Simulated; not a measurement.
**Molecular dynamics of BFHI**

Input:

```yaml
crystal:
  periodic: [false, false, false]
  atoms:
    - { symbol: F, position_ang: [-0.209359, 0.925798, -1.028371] }
    - { symbol: B, position_ang: [-0.190579, 0.05547, -0.052147] }
    - { symbol: I, position_ang: [1.668028, -0.762081, 0.572327] }
    - { symbol: H, position_ang: [-1.21249, -0.279486, 0.487891] }
basis:
  gaussian: { orbitals: def2-SVP }
hamiltonian:
  xc: pbe0
  dispersion: d4
md:
  timestep: 0.5
  n_steps: 250
  ensemble: nvt_langevin
  temperature: 300.0
  initial_velocities: maxwell_boltzmann
  seed: 382382
  friction: 0.01
scf:
  lower_state_search: "off"
```

Run as:

```bash
$ dft run input.yaml --threads 1 --pin off --max-ram 2048MiB --backend cpu --events-out ev --progress --plain --runs-dir out
```

It starts from a relaxed structure.

Output, in part (step lines, the closing report, with atoms numbered from 0):

```
md step     0: t =     0.00 fs  T =   225.0 K  F+E_penalty+E_count = -11506.38102521 eV  E_kin = 0.116334 eV  (13 SCF iters)
md step     1: t =     0.50 fs  T =   202.7 K  F+E_penalty+E_count = -11506.38008446 eV  E_kin = 0.104826 eV  (14 SCF iters)
md step     2: t =     1.00 fs  T =   223.1 K  F+E_penalty+E_count = -11506.37706728 eV  E_kin = 0.115349 eV  (14 SCF iters)
md step     3: t =     1.50 fs  T =   208.9 K  F+E_penalty+E_count = -11506.37183037 eV  E_kin = 0.107999 eV  (21 SCF iters)
md step     4: t =     2.00 fs  T =   224.7 K  F+E_penalty+E_count = -11506.36441310 eV  E_kin = 0.116203 eV  (14 SCF iters)
md step     5: t =     2.50 fs  T =   208.4 K  F+E_penalty+E_count = -11506.35584175 eV  E_kin = 0.107726 eV  (14 SCF iters)
md step     6: t =     3.00 fs  T =   184.4 K  F+E_penalty+E_count = -11506.34773759 eV  E_kin = 0.095328 eV  (14 SCF iters)
md step     7: t =     3.50 fs  T =   178.5 K  F+E_penalty+E_count = -11506.34020488 eV  E_kin = 0.092278 eV  (14 SCF iters)
[... lines left out ...]
Total energy: -11506.34948325 eV, -422.8505442257 hartree
Atom 0 at    -0.159384     0.787400    -1.071193 Å, force     0.370063     0.146277    -0.272245 eV/Å
Atom 1 at    -0.081193    -0.102764    -0.124095 Å, force     0.460329     0.083005     0.136390 eV/Å
Atom 2 at     1.796860    -0.835103     0.621322 Å, force    -0.304314     0.182278    -0.248175 eV/Å
Atom 3 at    -1.089044    -0.470401     0.359705 Å, force    -0.526077    -0.411561     0.384030 eV/Å
Dipole moment:    -0.111989    -0.036108     0.033529 e Å
```

The steps, from the saved trajectory:

```csv
time (fs),T (K),potential energy less start (eV)
0.0,225,0.000
4.0,163,0.048
8.0,96,0.090
12.0,134,0.063
16.0,170,0.037
20.0,206,0.039
24.0,190,0.070
28.0,104,0.110
32.0,97,0.097
36.0,181,0.047
40.0,194,0.040
44.0,155,0.076
48.0,80,0.105
52.0,100,0.091
56.0,229,0.050
60.0,315,0.041
64.0,293,0.056
68.0,298,0.085
72.0,180,0.146
76.0,313,0.079
80.0,285,0.074
84.0,291,0.082
88.0,252,0.110
92.0,112,0.186
96.0,186,0.138
100.0,407,0.048
104.0,321,0.087
108.0,267,0.120
112.0,110,0.185
116.0,152,0.163
120.0,170,0.111
124.0,309,0.045
```

The run went to its last step. The mean temperature of the second half is 17 % below the set value. A run of 0.12 ps of so small a system gives no equilibrium averages.

The same pairs are bonded in the first frame and the last. Pairs count as bonded within 1.25 times the sum of covalent radii (0.12 Å more for H–H).

Last frame:

```xyz
4
Properties=species:S:1:pos:R:3
F -0.159 0.787 -1.071
B -0.081 -0.103 -0.124
I 1.797 -0.835 0.621
H -1.089 -0.470 0.360
```

Run time: 5.8 min on 1 thread of Arm Neoverse V1, with other jobs on the host, peak memory 0.1 GiB.
